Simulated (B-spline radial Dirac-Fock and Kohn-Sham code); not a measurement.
## Compton profile of Cm

System: atomic curium, configuration [Rn] 5f7 6d1 7s1 7p1 (an excited configuration).

Level of theory: the impulse approximation on Dirac-Fock orbitals of the configuration average with a finite nucleus; a radial finite-basis atomic code. pz is in atomic units of momentum; subshell profiles are per electron, for a selection of subshells; open shells are spread over both j values by their weights.

```csv
pz,J total,J 4s1/2,J 4d5/2,J 4f7/2,J 7p3/2
0,13.48,0.107,0.0566,0.0442,1.59
0.1,13.24,0.107,0.0566,0.0442,1.56
0.2,12.47,0.107,0.0566,0.0442,1.25
0.3,11.45,0.107,0.0566,0.0442,0.733
0.4,10.59,0.106,0.0566,0.0442,0.324
0.5,10.01,0.106,0.0566,0.0442,0.119
0.6,9.584,0.105,0.0566,0.0442,0.0432
0.8,8.847,0.103,0.0566,0.0442,0.0190
1,8.096,0.101,0.0566,0.0442,0.0180
1.2,7.393,0.0980,0.0566,0.0442,0.0136
1.4,6.803,0.0948,0.0566,0.0442,0.00857
1.6,6.334,0.0913,0.0566,0.0442,0.00483
1.8,5.959,0.0875,0.0566,0.0442,0.00260
2,5.643,0.0835,0.0566,0.0442,0.00148
2.5,4.945,0.0726,0.0564,0.0441,0.000831
3,4.269,0.0614,0.0560,0.0441,0.000803
4,3.139,0.0408,0.0539,0.0437,0.000411
5,2.473,0.0256,0.0496,0.0426,0.000134
7,1.823,0.0127,0.0350,0.0372,7.83e-05
10,1.155,0.0113,0.0134,0.0241,2.64e-05
15,0.5756,0.00465,0.00263,0.00806,8.34e-06
20,0.3311,0.00132,0.00230,0.00232,4.58e-06
30,0.1349,0.000946,0.00106,0.000201,< 1e-6
40,0.06551,0.000319,0.000299,2.27e-05,< 1e-6
60,0.02173,3.74e-05,2.45e-05,< 1e-6,< 1e-6
100,0.005284,2.56e-05,< 1e-6,< 1e-6,< 1e-6
```

J(0) = 13.48. The 7s1/2 subshell gives the largest part, 13 %.

Mean momentum ⟨p⟩ by subshell (a.u.): 1s1/2 121, 2s1/2 43.0, 2p1/2 55.5, 2p3/2 43.5, 3s1/2 21.1, 3p1/2 25.1, 3p3/2 21.5, 3d3/2 25.8, 3d5/2 24.8, 4s1/2 11.3, 4p1/2 12.8, 4p3/2 11.3, 4d3/2 12.7, 4d5/2 12.3, 4f5/2 13.5, 4f7/2 13.3, 5s1/2 5.76, 5p1/2 6.20, 5p3/2 5.50, 5d3/2 5.62, 5d5/2 5.41, 5f5/2 4.31, 5f7/2 4.20, 6s1/2 2.43, 6p1/2 2.47, 6p3/2 2.06, 6d3/2 1.39, 6d5/2 1.32, 7s1/2 0.650, 7p1/2 0.519, 7p3/2 0.447.

Values without a named source are computed, but for edge energies of neutral atoms, which are taken from tables.
